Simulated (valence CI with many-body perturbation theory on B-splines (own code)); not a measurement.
Missing levels of Cn107+

Method: configuration interaction combined with many-body perturbation theory (CI+MBPT): three valence electrons over a frozen Dirac-Fock core [He], radial functions for each j: 11 s, 11 p, 10 d, 8 f, 5 g, 2 h, with the one-electron correlation potential Σ1 (screened to all orders), the two-electron term Σ2, the three-electron term Σ3, Breit, model QED; selected single and double excitations, second order for the rest, scaled by the run's own slope (own B-spline code, finite nucleus).

No measured spectrum was set against this ion. As an estimate, large intervals hold to a few tenths of a per cent, small ones and those within an open d or f shell to about a per cent. The start configuration was taken from a lighter ion of the sequence.

| Level | E (Ry) |
| --- | --- |
| (2s^2 2p1/2) J=1/2 | 0.0 |
| (2s 2p1/2^2) J=1/2 | ? |
| (2s^2 2p3/2) J=3/2 | 841.2 |
| (2s 2p1/2 2p3/2) J=3/2 [a] | 864.2 |
| (2s 2p1/2 2p3/2) J=5/2 | 866.7 |
| (2s 2p1/2 2p3/2) J=3/2 [b] | ? |
| (2s 2p1/2 2p3/2) J=1/2 | 878.5 |
| (2p1/2^2 2p3/2) J=3/2 | 915.2 |
| (2s 2p3/2^2) J=5/2 | 1708.1 |
| (2s 2p3/2^2) J=1/2 | 1723.2 |
| (2s 2p3/2^2) J=3/2 | 1723.5 |
| (2p1/2 2p3/2^2) J=3/2 | 1748.6 |
| (2p1/2 2p3/2^2) J=5/2 | ? |
| (2p1/2 2p3/2^2) J=1/2 | 1758.1 |
| (2s^2 3s) J=1/2 | 2280.7 |
| (2s^2 3p1/2) J=1/2 | ? |
| (2s 2p1/2 3s) J=1/2 [a] | ? |
| (2s 2p1/2 3s) J=3/2 | 2304.5 |
| (2s 2p1/2 3s) J=1/2 [b] | 2310.6 |
| (2s 2p1/2 3p1/2) J=1/2 [a] | ? |

Levels are named by their leading jj configuration (3d3/2^4 stands for four electrons in 3d with j = 3/2), which in mixed levels can hold well under half, so a name can repeat and another be missing. Letters in brackets count levels of one name in rising energy.

The levels stand in rising order. What does the calculation give for the missing energies?

(2s 2p1/2^2) J=1/2 37.1; (2s 2p1/2 2p3/2) J=3/2 [b] 878.0; (2p1/2 2p3/2^2) J=5/2 1749.4; (2s^2 3p1/2) J=1/2 2291.5; (2s 2p1/2 3s) J=1/2 [a] 2302.3; (2s 2p1/2 3p1/2) J=1/2 [a] 2310.8.

Timing: the calculation behind this took 1.7 min of wall time on one thread of Arm Neoverse V1. The host was shared with other jobs.
